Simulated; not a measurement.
A made-up structure of C$_{2}$H$_{5}$BSi, singlet:

```
9
angstrom
B 1.4125 -0.2607 -1.6228
C 0.4823 0.0164 -0.4412
C 1.0474 1.0807 0.1594
Si -1.0772 -0.8152 0.1530
H 0.6414 1.5542 1.0520
H 2.3099 0.0823 -2.2548
H -2.1118 -0.7574 -0.9100
H -0.7956 -2.2370 0.4735
H -1.5633 -0.1109 1.3687
```

It is relaxed with PBE-D4/def2-SVP and then PBE0-D4/def2-TZVP. Atoms count as bonded within 1.22 times the sum of their covalent radii (H–H: 0.88 Å). The end point is not checked to be a true minimum.

Q: Does its bonding change? (A judgement: the text doesn't fix the answer.)

A: The calculation gives: Yes. Formed: B1–C3; broken: none.

Where it ends: The first stage lowers the energy by 3.28 eV in 10 steps. It ends as C₂H₅BSi ([SiH3][C]1[BH][CH]1):
B1  (1.512, 0.242, -1.228)
C2  (0.334, -0.031, -0.372)
C3  (1.145, 1.002, -0.041)
Si4  (-1.199, -0.915, 0.164)
H5  (1.193, 1.757, 0.733)
H6  (2.192, -0.006, -2.162)
H7  (-2.193, -0.852, -0.938)
H8  (-0.857, -2.335, 0.432)
H9  (-1.783, -0.309, 1.389)
(Å)

Labels in which every atom is bracketed show which atoms are joined, not bond orders.

For scale, one of the runs: PBE0-D4/def2-TZVP relaxation, 160 basis functions, launched by `dft run in.yaml --threads 2 --pin off --events-out ev --progress --plain --max-ram 4352MiB`. The run took about 27 s on 2 CPU threads of an Arm Neoverse V1 (shared host).
